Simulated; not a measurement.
`CBC(O)F` + `O[SiH2]F` → `OC(F)O[SiH2]F` + `BC`  (substitution at a C–B bond)

Gas-phase electronic energies from the program, PBE0-D4/def2-TZVP geometries. CCSD(T)/CBS adds triple-zeta CCSD(T) − MP2 to the extrapolated MP2 energy (def2 sets, frozen cores). This one scheme is used for every species. Each species was taken in one conformer, which may not be the lowest.

`CBC(O)F`:

Z-matrix (Å, degrees):
```
C
B 1 1.547
H 1 1.091 2 114.4
H 1 1.103 2 104.3 3 115.0
H 1 1.092 2 115.1 3 -129.2
C 2 1.592 1 121.9 3 157.6
H 2 1.196 1 122.2 3 -28.5
F 6 1.413 2 103.3 1 98.2
O 6 1.374 2 110.8 1 -143.7
H 6 1.098 2 116.0 1 -15.3
H 9 0.962 6 109.7 2 170.7
```

`O[SiH2]F`:

```xyz
6

O     0.632    1.099   -0.113
Si   -0.281   -0.222    0.164
F     0.623   -1.455    0.623
H     1.195    1.122   -0.888
H    -1.186    0.124    1.275
H    -0.985   -0.667   -1.061
```

`OC(F)O[SiH2]F`:

```xyz
10

O    -0.373    2.088    0.890
C    -0.471    0.749    0.738
F    -1.692    0.412    0.185
O     0.513    0.278   -0.102
Si    0.629   -1.222   -0.764
F     0.654   -2.306    0.404
H    -0.237    2.483    0.020
H    -0.431    0.286    1.726
H    -0.519   -1.538   -1.635
H     1.928   -1.231   -1.461
```

`BC`:

Cartesian coordinates in Å:
```
B -0.190 -0.630 -0.583
C 0.120 0.533 0.391
H -1.258 -1.174 -0.573
H 0.653 -1.055 -1.322
H -0.748 1.102 0.727
H 0.506 0.017 1.289
H 0.917 1.207 0.072
```

| species | CCSD(T)/CBS(def2) energy (Eh) |
| --- | --- |
| `CBC(O)F` | -279.45819 |
| `O[SiH2]F` | -465.96250 |
| `OC(F)O[SiH2]F` | -679.58094 |
| `BC` | -65.83255 |

Problem. Work out ΔE.

Solution. ΔE = (-679.58094) + (-65.83255) − (-279.45819) − (-465.96250) = 0.00720 Eh = +0.20 eV.

Largest T1 diagnostic among the species: 0.012.

In def2-TZVPP, CCSD(T) changes the Hartree–Fock value by +0.17 eV (the triples alone add +0.01 eV) and MP2 changes it by +0.19 eV. From PBE to PBE0 (25 % exact exchange), in def2-TZVPP and without D4, ΔE moves by −0.07 eV.

Wall times of runs on species here (6 to 11 atoms): PBE0-D4/def2-TZVPP single point (4 runs), 1.3 to 2.2 s each on 2 to 4 threads; PBE0-D4/def2-TZVP relaxation (4 runs), 12 to 47 s each on 2 to 4 threads; PBE0-D4/def2-TZVP vibrational analysis (2 runs), 38 s each on 2 threads; CCSD(T)/def2-TZVPP single point (4 runs), 7 s to 2.6 min each on 2 to 4 threads. They ran on Arm Neoverse V1 or Intel Xeon Platinum 8488C (where recorded). Some hosts were shared, so the times are rough. The program was a development build.
